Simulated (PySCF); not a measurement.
Intended: C4H7O (SMILES [CH2]C(=O)CC), doublet (typed; the unrestricted solution is spin-contaminated), at a GFN2-xTB geometry, CCSD/STO-3G (PySCF).

The PySCF input:
```python
from pyscf import gto, scf, cc

mol = gto.Mole()
mol.atom = '''
C     1.44555228   -0.75668889    0.14500962
C     0.54901498    0.30637915   -0.12990861
O     0.80095441    1.18545001   -0.95320273
C    -0.74734734    0.30929467    0.66407780
C    -1.67627365   -0.77652555    0.12261494
H     1.23704069   -1.48575989    0.90681963
H     2.40906990   -0.77370040   -0.33393257
H    -0.53753478    0.12683720    1.71935813
Hh    -1.21681250    1.28779797    0.56012664
H    -2.60501483   -0.79088719    0.68831743
H    -1.90862919   -0.58502888   -0.92228922
H    -1.21143234   -1.75761500    0.19645917
'''
mol.basis = 'sto-3g'
mol.spin = 1
mol.verbose = 4
mol.build()

mf = scf.UHF(mol)
mf.kernel()

mycc = cc.CCSD(mf)
mycc.kernel()
print('E(CCSD) = %.10f' % mycc.e_tot)
mf.analyze()
```

The log (banner, timings and long lists left out):

```
Traceback (most recent call last):
  File "input.py", line 21, in <module>
  File "site-packages/pyscf/gto/mole.py", line 2558, in build
  File "site-packages/pyscf/gto/mole.py", line 394, in format_atom
  File "site-packages/pyscf/gto/mole.py", line 394, in <listcomp>
  File "site-packages/pyscf/gto/mole.py", line 373, in str2atm
  File "site-packages/pyscf/data/elements.py", line 1218, in _atom_symbol
RuntimeError: Unsupported atom symbol HH
```

### Question
Find the mistake and give the fix.

### Answer
The element symbol of atom 9 was typed as Hh. The program stops before any SCF cycle: `RuntimeError: Unsupported atom symbol HH`. Mend: type H.
```diff
-Hh    -1.21681250    1.28779797    0.56012664
+    H    -1.21681250    1.28779797    0.56012664
```
The mended run converges to -227.79710 Eh.
